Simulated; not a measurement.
Input and output for Co2(CO)8 bridged (Co2C8O8).

```yaml
crystal:
  periodic: [false, false, false]
  atoms:
    - {symbol: C, position_ang: [1.580077, -0.066771, 1.958499]}
    - {symbol: C, position_ang: [2.041246, 1.806485, -0.147957]}
    - {symbol: C, position_ang: [-0.160015, 1.874885, 1.671491]}
    - {symbol: C, position_ang: [-0.569316, 1.131444, -0.756254]}
    - {symbol: C, position_ang: [-0.861805, -1.117513, -2.336764]}
    - {symbol: C, position_ang: [-2.474314, -0.455480, -0.073666]}
    - {symbol: C, position_ang: [-0.735189, -2.398001, 0.213579]}
    - {symbol: C, position_ang: [1.152409, -0.791039, -0.471877]}
    - {symbol: Co, position_ang: [0.777600, 0.783580, 0.590155]}
    - {symbol: Co, position_ang: [-0.780342, -0.785352, -0.584346]}
    - {symbol: O, position_ang: [2.116043, -0.582594, 2.829890]}
    - {symbol: O, position_ang: [2.868435, 2.487452, -0.554837]}
    - {symbol: O, position_ang: [-0.729206, 2.591649, 2.360626]}
    - {symbol: O, position_ang: [-1.035801, 2.030497, -1.338673]}
    - {symbol: O, position_ang: [-0.968545, -1.377305, -3.447898]}
    - {symbol: O, position_ang: [-3.564163, -0.262880, 0.222594]}
    - {symbol: O, position_ang: [-0.720816, -3.438776, 0.692358]}
    - {symbol: O, position_ang: [2.063682, -1.430288, -0.826919]}
basis:
  gaussian: {orbitals: cc-pVTZ, fitting: {mean_field: def2-universal-jkfit}, point_charges: [{charge: 1.00, position_ang: [6.929, -0.802, 0.335]}]}
hamiltonian: {xc: {name: PBE0}, dispersion: d4}
scf: {omitted_lower_state_checks: [starts]}
output: {forces: true}
```

```sh
$ dft run in.yaml --threads 2 --pin off --events-out ev --progress --plain --max-ram 22528MiB --backend cuda --devices 0, --max-vram 18GiB
```

Shortened log:

```
Functional definition: PBE0
1744 factors; integrals over basis functions are off by at most 6.7e-1 eV
mean field evaluation 1: about -99875.4984 eV, gradient 1.4e2 eV
mean field evaluation 2: about -99104.3432 eV, gradient 6.5e2 eV
mean field evaluation 4: about -99880.7684 eV, gradient 1.4e2 eV
mean field evaluation 8: about -99880.7735 eV, gradient 1.4e2 eV
mean field -99900.26878905 eV, -3671.2671631634 hartree, gradient 1.7e-5 eV, S^2 0.000000; 0 other end points of the search recorded, 0 dependent functions left out
reference -99900.26885058 eV, -3671.2671654247 hartree; 83, 83 occupied and 533, 533 virtual orbitals, 1744 factors
Total energy: -99901.02496606 eV, -3671.2949521559 hartree
Atom 0 at     1.580077    -0.066771     1.958499 Å, force     0.309065    -0.462826     0.795177 eV/Å
Atom 1 at     2.041246     1.806485    -0.147957 Å, force     0.569265     0.668688    -0.437731 eV/Å
Atom 2 at    -0.160015     1.874885     1.671491 Å, force    -0.889658     1.127506     1.015715 eV/Å
Atom 3 at    -0.569316     1.131444    -0.756254 Å, force    -0.622887     0.691258    -0.598061 eV/Å
Atom 4 at    -0.861805    -1.117513    -2.336764 Å, force    -0.181993    -0.340419    -1.672126 eV/Å
Atom 5 at    -2.474314    -0.455480    -0.073666 Å, force    -1.721865     0.254419     0.405963 eV/Å
Atom 6 at    -0.735189    -2.398001     0.213579 Å, force    -0.062438    -1.391949     0.629514 eV/Å
Atom 7 at     1.152409    -0.791039    -0.471877 Å, force    -0.114572    -0.235144    -0.138248 eV/Å
Atom 8 at     0.777600     0.783580     0.590155 Å, force     0.318240    -0.200885     0.020628 eV/Å
Atom 9 at    -0.780342    -0.785352    -0.584346 Å, force     0.551447     0.254580     0.257276 eV/Å
Atom 10 at     2.116043    -0.582594     2.829890 Å, force    -0.429042     0.473998    -0.846442 eV/Å
Atom 11 at     2.868435     2.487452    -0.554837 Å, force    -0.658905    -0.662028     0.369941 eV/Å
Atom 12 at    -0.729206     2.591649     2.360626 Å, force     0.798301    -1.035465    -0.969216 eV/Å
Atom 13 at    -1.035801     2.030497    -1.338673 Å, force     0.492243    -0.795329     0.567378 eV/Å
Atom 14 at    -0.968545    -1.377305    -3.447898 Å, force     0.175493     0.351459     1.482115 eV/Å
Atom 15 at    -3.564163    -0.262880     0.222594 Å, force     1.592232    -0.258612    -0.403525 eV/Å
Atom 16 at    -0.720816    -3.438776     0.692358 Å, force     0.018948     1.351141    -0.608661 eV/Å
Atom 17 at     2.063682    -1.430288    -0.826919 Å, force    -0.090360     0.217530     0.152981 eV/Å
Dipole moment:    -0.590722    -0.030559     0.199582 e Å
Checks for a lower state left out: starts
```

It took 6.5 s on 2 threads of AMD EPYC 7R13 on a shared host and a share (18 GiB) of an NVIDIA H100 80GB HBM3, peak host memory 1.3 GiB.

The restricted singlet is unstable towards broken spin symmetry in Hartree–Fock (as tested in another run); at RKS PBE0-D4/cc-pVTZ this wasn't settled.
